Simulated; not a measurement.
Computed with an electronic-structure code on PBE0-D4/def2-TZVP structures; ΔE is electronic, products minus reactants. CBS: MP2 limit from def2 TZ/QZ plus the TZ coupled-cluster correction, frozen cores. This one scheme is used for every species. DFT in def2-TZVPP. For Ge outer-core shells are correlated without core-valence functions, which leaves a few kJ/mol of doubt a bond. Scalar relativity is left out up to krypton. One conformer a species, not always the lowest.

`[CH3][Zn][O]C=N` + `C[CH2][GeH3]` → `[CH3][Zn][CH2][CH2][GeH3]` + `N=CO`  (formal exchange of groups at a Zn–O bond)

**Question.** Is it downhill or uphill in electronic energy at CCSD(T)/CBS, and by how much? (Estimate.)

**Answer.** Computed: Uphill: ΔE = +0.81 eV.

**Question.** What do these levels give: BLYP-D4, PBE0-D4, r2SCAN0-D4, CAM-B3LYP-D4, B2PLYP, PBE0, LC-ωPBE, CCSD(T)/def2-SVP, MP2/def2-TZVPP, CCSD(T)/def2-TZVPP, HF/def2-QZVPP, SCS-MP2/def2-QZVPP? (Estimate.)

**Answer.** The calculation gave: BLYP-D4 0.82, PBE0-D4 0.74, r2SCAN0-D4 0.80, CAM-B3LYP-D4 0.84, B2PLYP 0.86, PBE0 0.76, LC-ωPBE 0.77, CCSD(T)/def2-SVP 0.86, MP2/def2-TZVPP 0.77, CCSD(T)/def2-TZVPP 0.80, HF/def2-QZVPP 1.09, SCS-MP2/def2-QZVPP 0.85 eV.

Largest T1 diagnostic among the species: 0.016.

The D4 term adds −0.04 eV with B3LYP and −0.03 eV with PBE0; it sums over pairs of atoms, weighted by their polarisabilities, and B3LYP, whose exchange is more repulsive, gets the larger term. In def2-TZVPP, CCSD(T) changes the Hartree–Fock value by −0.26 eV (the triples alone add −0.03 eV) and MP2 changes it by −0.30 eV. From BLYP to BHLYP (50 % exact exchange), in def2-TZVPP and without D4, ΔE moves by +0.05 eV.

B3LYP here is the variant with VWN-RPA as its local correlation; programs differ in this.

Wall times of runs on species here (6 to 11 atoms): CCSD(T)/def2-SVP single point (2 runs), 0.55 to 3.4 s each on 2 to 4 threads; CCSD(T)/def2-QZVPP single point (2 runs), 23 s to 9.2 min each on 2 threads, plus one NVIDIA H100 GPU for one of the runs. They ran on AMD EPYC 7R13 or Arm Neoverse V2. The hosts and some GPUs were shared with other jobs. The program was a development build.
